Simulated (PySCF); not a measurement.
Isomers of C5H6F2O.

All values: wB97X-D/def2-SVPD (PySCF) at PBE0-D3(BJ)/def2-SVP geometries, gas phase, one conformer each. Core orbitals are frozen in the response; Δα² is half the sum of the squared differences of the principal polarisabilities.

(1) Rank by mean static polarisability, lowest first.
A. `[F:1][CH2:2][C:3]1=[CH:4][CH2:5][O:6][C@H:7]1[F:8]` with F1–C2–C3–C4 3°
B. `[CH2:1]=[C:2]1[CH2:3][C@@H:4]1[O:5][CH:6]([F:7])[F:8]` with C3–C4–O5–C6 -149°, C4–O5–C6–F7 78°
C. `[CH2:1]=[C:2]=[CH:3][CH2:4][O:5][CH:6]([F:7])[F:8]` with C2–C3–C4–O5 -124°, C3–C4–O5–C6 70°, C4–O5–C6–F7 70°
D. `[CH2:1]=[CH:2]/[CH:3]=[CH:4]\[O:5][CH:6]([F:7])[F:8]` with C1–C2–C3–C4 179°, C3–C4–O5–C6 165°, C4–O5–C6–F7 166°

(2) Rank by HOMO–LUMO gap, lowest first.
A. `[F:1][CH:2]([F:3])/[CH:4]=[CH:5]\[C@@H:6]1[CH2:7][O:8]1` with F1–C2–C4–C5 157°, C4–C5–C6–C7 61°
B. `[F:1][CH:2]([F:3])[O:4][C@:5]12[CH2:6][C@H:7]1[CH2:8]2` with F1–C2–O4–C5 170°, C2–O4–C5–C6 -102°
C. `[CH2:1]=[C:2]1[CH2:3][C@@H:4]1[O:5][CH:6]([F:7])[F:8]` with C3–C4–O5–C6 -149°, C4–O5–C6–F7 78°
D. `[CH2:1]=[CH:2]/[CH:3]=[CH:4]\[O:5][CH:6]([F:7])[F:8]` with C1–C2–C3–C4 179°, C3–C4–O5–C6 165°, C4–O5–C6–F7 166°
E. `[CH2:1]=[C:2]=[CH:3][CH2:4][O:5][CH:6]([F:7])[F:8]` with C2–C3–C4–O5 -124°, C3–C4–O5–C6 70°, C4–O5–C6–F7 70°
F. `[F:1][CH:2]([F:3])/[CH:4]=[CH:5]/[C@@H:6]1[CH2:7][O:8]1` with F1–C2–C4–C5 5°, C4–C5–C6–C7 69°

(3) Rank by polarisability anisotropy Δα, highest first.
A. `[F:1][CH:2]([F:3])/[CH:4]=[CH:5]/[C@@H:6]1[CH2:7][O:8]1` with F1–C2–C4–C5 5°, C4–C5–C6–C7 69°
B. `[CH2:1]=[C:2]=[CH:3][CH2:4][O:5][CH:6]([F:7])[F:8]` with C2–C3–C4–O5 -124°, C3–C4–O5–C6 70°, C4–O5–C6–F7 70°
C. `[F:1][CH:2]([F:3])[O:4][C@:5]12[CH2:6][C@H:7]1[CH2:8]2` with F1–C2–O4–C5 170°, C2–O4–C5–C6 -102°
D. `[F:1][CH2:2][C:3]1=[CH:4][CH2:5][O:6][C@H:7]1[F:8]` with F1–C2–C3–C4 3°
E. `[F:1][CH:2]([F:3])[C@H:4]1[CH:5]=[CH:6][CH2:7][O:8]1` with F1–C2–C4–C5 -52°
F. `[CH2:1]=[CH:2]/[CH:3]=[CH:4]\[O:5][CH:6]([F:7])[F:8]` with C1–C2–C3–C4 179°, C3–C4–O5–C6 165°, C4–O5–C6–F7 166°

Answers

(1) A (9.24 Å³), B (9.74 Å³), C (10.40 Å³), D (11.24 Å³).

(2) D (9.15 eV), A (10.69 eV), F (10.84 eV), C (11.02 eV), E (11.43 eV), B (11.66 eV).

(3) F (9.21 Å³), B (5.87 Å³), A (3.96 Å³), D (3.52 Å³), E (3.23 Å³), C (1.64 Å³).

All values together:

```csv
SMILES,μ (D),HOMO (eV),LUMO (eV),α (Å³),Δα (Å³),ΔSCF removal energy (eV)
FCC1=CCO[C@H]1F,1.49,-9.67,1.43,9.24,3.52,9.95
FC(F)O[C@]12C[C@H]1C2,2.33,-9.33,2.33,9.09,1.64,9.60
C=C=CCOC(F)F,3.29,-9.93,1.50,10.40,5.87,10.17
C=C/C=C\OC(F)F,2.26,-8.40,0.74,11.24,9.21,8.61
C=C1C[C@@H]1OC(F)F,2.82,-9.80,1.22,9.74,3.21,10.09
FC(F)/C=C\[C@@H]1CO1,3.51,-9.76,0.93,9.43,3.48,10.02
FC(F)/C=C/[C@@H]1CO1,1.96,-9.71,1.13,9.58,3.96,9.97
FC(F)[C@H]1C=CCO1,1.84,-9.13,1.67,9.16,3.23,9.43
```

Conformers: `[F:1][CH2:2][C:3]1=[CH:4][CH2:5][O:6][C@H:7]1[F:8]` with F1–C2–C3–C4 3°; `[F:1][CH:2]([F:3])[O:4][C@:5]12[CH2:6][C@H:7]1[CH2:8]2` with F1–C2–O4–C5 170°, C2–O4–C5–C6 -102°; `[CH2:1]=[C:2]=[CH:3][CH2:4][O:5][CH:6]([F:7])[F:8]` with C2–C3–C4–O5 -124°, C3–C4–O5–C6 70°, C4–O5–C6–F7 70°; `[CH2:1]=[CH:2]/[CH:3]=[CH:4]\[O:5][CH:6]([F:7])[F:8]` with C1–C2–C3–C4 179°, C3–C4–O5–C6 165°, C4–O5–C6–F7 166°; `[CH2:1]=[C:2]1[CH2:3][C@@H:4]1[O:5][CH:6]([F:7])[F:8]` with C3–C4–O5–C6 -149°, C4–O5–C6–F7 78°; `[F:1][CH:2]([F:3])/[CH:4]=[CH:5]\[C@@H:6]1[CH2:7][O:8]1` with F1–C2–C4–C5 157°, C4–C5–C6–C7 61°; `[F:1][CH:2]([F:3])/[CH:4]=[CH:5]/[C@@H:6]1[CH2:7][O:8]1` with F1–C2–C4–C5 5°, C4–C5–C6–C7 69°; `[F:1][CH:2]([F:3])[C@H:4]1[CH:5]=[CH:6][CH2:7][O:8]1` with F1–C2–C4–C5 -52°.

Q: By how much does the ΔSCF value exceed −ε(HOMO) over the species that have both?

A: By 0.21 to 0.30 eV, 0.26 eV on average, over 8 species.

Run times: 8 timed runs behind this (TDDFT wB97X-D/def2-SVPD; inputs of 14 atoms) needed 56 s to 3.1 min of wall time each (median 2.2 min), on one thread (processor not recorded).
